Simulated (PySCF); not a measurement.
`C[C@H]1C[C@@H]1S(C)(=O)=O`, C$_{5}$H$_{10}$O$_{2}$S

Molfile (atoms numbered from 1):
```
C5H10O2S
     RDKit          3D

 18 18  0  0  0  0  0  0  0  0999 V2000
   -2.0242    1.1576    0.0928 C   0  0  0  0  0  0  0  0  0  0  0  0
   -0.8690    0.3475    0.6245 C   0  0  1  0  0  0  0  0  0  0  0  0
   -1.0413   -1.0909    0.9938 C   0  0  0  0  0  0  0  0  0  0  0  0
   -0.2490   -0.7197   -0.2203 C   0  0  2  0  0  0  0  0  0  0  0  0
    1.5323   -0.8817   -0.0768 S   0  0  0  0  0  6  0  0  0  0  0  0
    2.1586    0.5442   -1.0144 C   0  0  0  0  0  0  0  0  0  0  0  0
    1.9584   -2.0782   -0.7491 O   0  0  0  0  0  0  0  0  0  0  0  0
    1.8984   -0.7140    1.3031 O   0  0  0  0  0  0  0  0  0  0  0  0
   -2.6123    1.5580    0.9158 H   0  0  0  0  0  0  0  0  0  0  0  0
   -2.6713    0.5412   -0.5260 H   0  0  0  0  0  0  0  0  0  0  0  0
   -1.6648    1.9919   -0.5069 H   0  0  0  0  0  0  0  0  0  0  0  0
   -0.1725    0.9055    1.2394 H   0  0  0  0  0  0  0  0  0  0  0  0
   -0.4780   -1.4656    1.8347 H   0  0  0  0  0  0  0  0  0  0  0  0
   -2.0031   -1.5602    0.8505 H   0  0  0  0  0  0  0  0  0  0  0  0
   -0.6107   -0.9426   -1.2105 H   0  0  0  0  0  0  0  0  0  0  0  0
    3.2400    0.5201   -0.9704 H   0  0  0  0  0  0  0  0  0  0  0  0
    1.8205    0.4463   -2.0373 H   0  0  0  0  0  0  0  0  0  0  0  0
    1.7794    1.4468   -0.5544 H   0  0  0  0  0  0  0  0  0  0  0  0
  1  2  1  0
  2  3  1  0
  3  4  1  0
  4  5  1  0
  5  6  1  0
  5  7  2  0
  5  8  2  0
  4  2  1  0
  1  9  1  0
  1 10  1  0
  1 11  1  0
  2 12  1  1
  3 13  1  0
  3 14  1  0
  4 15  1  6
  6 16  1  0
  6 17  1  0
  6 18  1  0
M  END
```

Computed, not measured: PySCF, TDDFT LC-wPBE/def2-SVPD circular dichroism and optical rotation, one conformer, gas phase. Geometry: GFN2-xTB.

The molecule is flexible and this is one conformer; a measurement averages over conformers.

Stereocentres: C2 S, C4 S.

(1) What is the specific rotation at 633, 589.3, 546, 436, 405, 365, 355 nm?

(2) And for the mirror image at 589.3 nm?

(3) What is the molar rotation [Φ] = [α]·M/100 of the geometry above at 589.3 nm?

Answers

(1) [α] in deg dm⁻¹ (g/mL)⁻¹:
| λ (nm) | origin-invariant length gauge | modified velocity gauge | length gauge (centre of mass) | isotropic polarisability (au) |
| --- | --- | --- | --- | --- |
| 633 | +25.6 | +26.9 | +25.7 | 82.9 |
| 589.3 | +29.8 | +31.4 | +29.9 | 83.1 |
| 546 | +35.1 | +37.0 | +35.2 | 83.4 |
| 436 | +57.6 | +60.9 | +57.8 | 84.6 |
| 405 | +68.0 | +72.1 | +68.3 | 85.2 |
| 365 | +86.6 | +92.0 | +87.0 | 86.1 |
| 355 | +92.4 | +98.3 | +92.9 | 86.4 |

(2) -29.8 deg dm⁻¹ (g/mL)⁻¹ (origin-invariant length gauge): the same size and the opposite sign.

(3) With M = 134.19 g/mol, +40.0 deg cm² dmol⁻¹ (origin-invariant length gauge).

The first excitation lies at 8.35 eV (148 nm) with R = +14.3 × 10⁻⁴⁰ esu² cm² (velocity form).

The PySCF run behind this (18 atoms in its input) took 3.5 min of wall time on one thread of Arm Neoverse N1, with a peak memory of 1.1 GiB. The host was shared, so the time is rough.
